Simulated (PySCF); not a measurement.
# What settings do to a single point of Eu2OCl2

The sound run of Eu2OCl2 (singlet in the valence; each metal's 4f electrons, 7 of them, lie in its core potential, out of spins and levels) uses PySCF 2.14.0, RKS r2SCAN, Eu lcecp-0-SVP with ECP53, O def2-SVP, Cl def2-SVP; non-relativistic Hamiltonian with scalar-relativistic core potentials where named; density fitting; no spin-orbit coupling, grid (50, 194), threshold 1e-8 Eh and 55 cycles, at the relaxed geometry:

```xyz
5

Eu    0.0000    0.0000    2.1916
Eu    0.0000    0.0000   -2.1916
O     0.0000    0.0000    0.0000
Cl    0.0000    0.0000    4.9192
Cl    0.0000    0.0000   -4.9192
```

There Eu1 has a Mulliken charge of 0.83 e and the dipole about the centre of mass is 0.00 D. Each run below changes one thing and starts from free metal ions and neutral atoms unless it says otherwise; with 55 cycles, smearing, a level shift and second-order steps follow where DIIS fails, and their cycles count. Energy shifts count from the sound run. On f atoms grids over 110 angular points are at least (60, 302).

```json
{"change": "Cl5 put 0.5 Å from Eu1, limit 58 cycles", "outcome": "not converged", "cycles": "58", "energy shift (eV)": "–", "largest force component (eV/Å)": "–", "charge on Eu1 (e)": "–", "dipole about the centre of mass (D)": "–"}
{"change": "start from a density of up to 30 smeared cycles (not counted)", "outcome": "converged", "cycles": "8", "energy shift (eV)": "0.0000", "largest force component (eV/Å)": "0.01", "charge on Eu1 (e)": "0.83", "dipole about the centre of mass (D)": "0.00"}
{"change": "all coordinates × 0.94", "outcome": "converged", "cycles": "14", "energy shift (eV)": "0.62", "largest force component (eV/Å)": "1.85", "charge on Eu1 (e)": "0.77", "dipole about the centre of mass (D)": "0.00"}
{"change": "threshold 1e-06", "outcome": "converged", "cycles": "19", "energy shift (eV)": "0.0000", "largest force component (eV/Å)": "0.01", "charge on Eu1 (e)": "0.83", "dipole about the centre of mass (D)": "0.00"}
```

(1) How does the run with this change end: charge changed by +5, spin kept, limit 100 cycles?

Forces carry noise of the integration grid, about 0.01 to 0.03 eV/Å.

No frequency check is given that shows the relaxed geometry to be a minimum. An lcecp potential fixes the number of 4f electrons, so in runs with it no electron can move into or out of that shell.

Results:

(1) outcome refused.

Time and hardware: 6 of the runs behind this (PySCF; inputs of 5 atoms; 1 unconverged or failed) lasted 9.1 to 38 s of wall time each (median 21 s), on 2 threads of Arm Neoverse V1. The hosts were shared with other jobs.
